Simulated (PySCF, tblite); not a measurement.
C6H10OSi.
Numbering: `[CH3:1][CH2:2][c:3]1[cH:4][o:5][c:6]([SiH3:7])[cH:8]1` (hydrogens: H9, H10, H11 on C1; H12, H13 on C2; H14 on C4; H15, H16, H17 on Si7; H18 on C8)

Geometry (GFN2-xTB, Å), atoms numbered from 1 in this order:
```xyz
18
C6H10OSi angstrom
C     -2.6059   -0.5982   -0.9814
C     -2.0599   -0.1453    0.3734
C     -0.6288    0.2647    0.2646
C     -0.1363    1.5107    0.0030
O      1.2043    1.5006   -0.0446
C      1.6139    0.2277    0.1836
Si     3.4567   -0.0924    0.2177
C      0.5147   -0.5653    0.3754
H     -2.5407    0.2122   -1.7040
H     -3.6467   -0.9001   -0.8896
H     -2.0311   -1.4407   -1.3587
H     -2.1460   -0.9642    1.0908
H     -2.6525    0.6961    0.7393
H     -0.6293    2.4503   -0.1555
H      3.6446   -1.5186    0.4830
H      4.0659    0.7106    1.2803
H      4.0440    0.2761   -1.0719
H      0.5242   -1.6178    0.5762
```

Method: CAM-B3LYP/def2-SVPD in PySCF (dipole) on a GFN2-xTB geometry, gas phase.

Masses are those of the commonest isotopes; rigid-rotor values at the optimised geometry. The values belong to one conformer with, in the numbering `[CH3:1][CH2:2][c:3]1[cH:4][o:5][c:6]([SiH3:7])[cH:8]1`, C1–C2–C3–C4 91°.

Task: What are A, B and C (cm⁻¹)?

Result: Ia = 105.38, Ib = 596.80, Ic = 655.80 u·Å²; 505379 MHz·u·Å²/I gives 4796, 846.8 and 770.6 MHz, that is A = 0.15997, B = 0.02825, C = 0.02571 cm⁻¹.

Task: What kind of rotor is it?

Result: A near-prolate asymmetric top; Ray's κ = -0.962.

Task: What does the inertial defect say?

Result: Not planar: Δ = Ic − Ia − Ib = -46.38 u·Å². For a rigid frame Δ = −2 Σ m c², so Σ m c² = 23.19 u·Å² lies off the ab plane: 9.67 from hydrogen and 13.52 from heavier atoms. The atom farthest from that plane is 1.46 Å away.

Task: List the rotational levels J(Ka,Kc) to J = 4 (MHz).

Result: Above 0(0,0):
J = 1: 1(0,1) 1617, 1(1,1) 5566, 1(1,0) 5642
J = 2: 2(0,2) 4851, 2(1,2) 8725, 2(1,1) 8954, 2(2,1) 20800, 2(2,0) 20801
J = 3: 3(0,3) 9699, 3(1,3) 13462, 3(1,2) 13919, 3(2,2) 25652, 3(2,1) 25658, 3(3,1) 45588, 3(3,0) 45588
J = 4: 4(0,4) 16158, 4(1,4) 19778, 4(1,3) 20539, 4(2,3) 32121, 4(2,2) 32138, 4(3,2) 52060, 4(3,1) 52060, 4(4,1) 79966, 4(4,0) 79966
Those of J = 1 are B + C, A + C and A + B.

Task: Which types of transition are allowed, and where do some lines up to J = 4 fall?

Result: The dipole components are |μa| = 1.19 D, |μb| = 0.50 D, |μc| = 0.22 D. Intensities carry the squares of the components, which stand as 1.00 : 0.18 : 0.03 (a : b : c). Some lines, for components of 0.1 D or more:

```json
{"type": "a", "branch": "Q", "J(Ka,Kc)": "4(1,3) ← 4(1,4)", "MHz": "762", "lower level (cm⁻¹)": "0.660"}
{"type": "a", "branch": "R", "J(Ka,Kc)": "1(0,1) ← 0(0,0)", "MHz": "1617", "lower level (cm⁻¹)": "0.000"}
{"type": "a", "branch": "R", "J(Ka,Kc)": "2(0,2) ← 1(0,1)", "MHz": "3234", "lower level (cm⁻¹)": "0.054"}
{"type": "c", "branch": "Q", "J(Ka,Kc)": "3(1,3) ← 3(0,3)", "MHz": "3763", "lower level (cm⁻¹)": "0.324"}
{"type": "a", "branch": "R", "J(Ka,Kc)": "3(2,2) ← 2(2,1)", "MHz": "4852", "lower level (cm⁻¹)": "0.694"}
{"type": "a", "branch": "R", "J(Ka,Kc)": "3(2,1) ← 2(2,0)", "MHz": "4857", "lower level (cm⁻¹)": "0.694"}
{"type": "a", "branch": "R", "J(Ka,Kc)": "4(0,4) ← 3(0,3)", "MHz": "6459", "lower level (cm⁻¹)": "0.324"}
{"type": "a", "branch": "R", "J(Ka,Kc)": "4(2,2) ← 3(2,1)", "MHz": "6480", "lower level (cm⁻¹)": "0.856"}
{"type": "a", "branch": "R", "J(Ka,Kc)": "4(1,3) ← 3(1,2)", "MHz": "6620", "lower level (cm⁻¹)": "0.464"}
{"type": "b", "branch": "R", "J(Ka,Kc)": "4(1,4) ← 3(0,3)", "MHz": "10078", "lower level (cm⁻¹)": "0.324"}
{"type": "c", "branch": "Q", "J(Ka,Kc)": "4(2,3) ← 4(1,3)", "MHz": "11582", "lower level (cm⁻¹)": "0.685"}
{"type": "b", "branch": "Q", "J(Ka,Kc)": "3(2,1) ← 3(1,2)", "MHz": "11738", "lower level (cm⁻¹)": "0.464"}
{"type": "c", "branch": "Q", "J(Ka,Kc)": "2(2,1) ← 2(1,1)", "MHz": "11846", "lower level (cm⁻¹)": "0.299"}
{"type": "b", "branch": "Q", "J(Ka,Kc)": "4(2,3) ← 4(1,4)", "MHz": "12344", "lower level (cm⁻¹)": "0.660"}
{"type": "b", "branch": "R", "J(Ka,Kc)": "3(2,2) ← 2(1,1)", "MHz": "16699", "lower level (cm⁻¹)": "0.299"}
{"type": "c", "branch": "R", "J(Ka,Kc)": "3(2,1) ← 2(1,1)", "MHz": "16704", "lower level (cm⁻¹)": "0.299"}
{"type": "b", "branch": "R", "J(Ka,Kc)": "4(2,3) ← 3(1,2)", "MHz": "18202", "lower level (cm⁻¹)": "0.464"}
{"type": "b", "branch": "R", "J(Ka,Kc)": "4(2,2) ← 3(1,3)", "MHz": "18675", "lower level (cm⁻¹)": "0.449"}
{"type": "c", "branch": "Q", "J(Ka,Kc)": "3(3,1) ← 3(2,1)", "MHz": "19930", "lower level (cm⁻¹)": "0.856"}
{"type": "b", "branch": "Q", "J(Ka,Kc)": "3(3,1) ← 3(2,2)", "MHz": "19935", "lower level (cm⁻¹)": "0.856"}
{"type": "b", "branch": "R", "J(Ka,Kc)": "3(3,0) ← 2(2,1)", "MHz": "24788", "lower level (cm⁻¹)": "0.694"}
{"type": "b", "branch": "R", "J(Ka,Kc)": "4(3,2) ← 3(2,1)", "MHz": "26402", "lower level (cm⁻¹)": "0.856"}
{"type": "c", "branch": "R", "J(Ka,Kc)": "4(3,2) ← 3(2,2)", "MHz": "26407", "lower level (cm⁻¹)": "0.856"}
{"type": "b", "branch": "Q", "J(Ka,Kc)": "4(4,0) ← 4(3,1)", "MHz": "27906", "lower level (cm⁻¹)": "1.737"}
{"type": "c", "branch": "R", "J(Ka,Kc)": "4(4,0) ← 3(3,0)", "MHz": "34378", "lower level (cm⁻¹)": "1.521"}
```

Task: Estimate the classical rotational partition function at 200 K, 298.15 K and 500 K.

Result: Point group C1, symmetry number σ = 1; q = (√π/σ)·√((kT/h)³/(ABC)), k/h = 20836.6 MHz/K: 270000 at 200 K, 491000 at 298.15 K, 1070000 at 500 K.

Its GFN2-xTB frequencies are all real (lowest 25 cm⁻¹). Zero-point vibration and centrifugal distortion are left out. A rigid rotor knows nothing of internal rotation, which can split or shift real lines.

Wall-clock times with 18 atoms in the input: TDDFT CAM-B3LYP/def2-SVPD in PySCF, 79 s, on one thread of Arm Neoverse V2. The hosts were shared, so the times are rough.
